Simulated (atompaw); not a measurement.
# Pa (Z = 91): PAW (atompaw) pseudisation with PBEsol, scalar-relativistic reference atom.

* Element: protactinium
* Generator: atompaw 4.2.0.5
* Type: PAW
* Functional: PBEsol
* Relativity: scalar-relativistic
* Frozen core: [Xe] 4f14 5d10
* Valence charge: 13
* Reference configuration: 5f2 6s2 6p6 6d1 7s1.75 7p0 (charge +0.25)
* Partial waves: 6s (bound): rc 2.30 bohr; 7s (bound): rc 3.00 bohr; 6p (bound): rc 2.05 bohr; 7p (bound, empty): rc 3.00 bohr; 6d (bound): rc 3.00 bohr; 6d channel at 2.2 Ry: rc 3.00 bohr; 5f (bound): rc 3.00 bohr; 5f channel at 0.05 Ry: rc 1.30 bohr
* Local potential: bessel scheme, radius 3.00 bohr
* Core correction: smooth core density matched at 1.75 bohr
* Augmentation charge: sinc compensation charge, radius 2.50 bohr; PAW radius 3.00 bohr; waves and projectors: custom polynom vanderbiltortho

All-electron outer shells of the reference configuration (PBEsol, scalar-relativistic, ld1.x):

```json
{"shell": "5p", "level (eV)": "-198.22", "outermost node (bohr)": "0.41", "outermost maximum (bohr)": "0.71"}
{"shell": "5d", "level (eV)": "-94.46", "outermost node (bohr)": "0.43", "outermost maximum (bohr)": "0.82"}
{"shell": "6s", "level (eV)": "-47.13", "outermost node (bohr)": "0.80", "outermost maximum (bohr)": "1.39"}
{"shell": "6p", "level (eV)": "-23.81", "outermost node (bohr)": "0.91", "outermost maximum (bohr)": "1.65"}
{"shell": "7s", "level (eV)": "-5.38", "outermost node (bohr)": "1.79", "outermost maximum (bohr)": "3.50"}
{"shell": "5f", "level (eV)": "-3.76", "outermost node (bohr)": "0.45", "outermost maximum (bohr)": "1.11"}
{"shell": "6d", "level (eV)": "-3.67", "outermost node (bohr)": "1.10", "outermost maximum (bohr)": "2.46"}
{"shell": "7p", "level (eV)": "-2.11", "outermost node (bohr)": "2.26", "outermost maximum (bohr)": "4.84"}
```

**Question.** Is a potential produced?

**Answer.** No. atompaw 4.2.0.5 stopped with "atompaw: The overlap operator has at least one negative eigenvalue!": the overlap operator built from these waves and projectors is not positive definite.

Time and hardware: the atompaw run behind this lasted 11 s of wall time on one thread (processor not recorded).
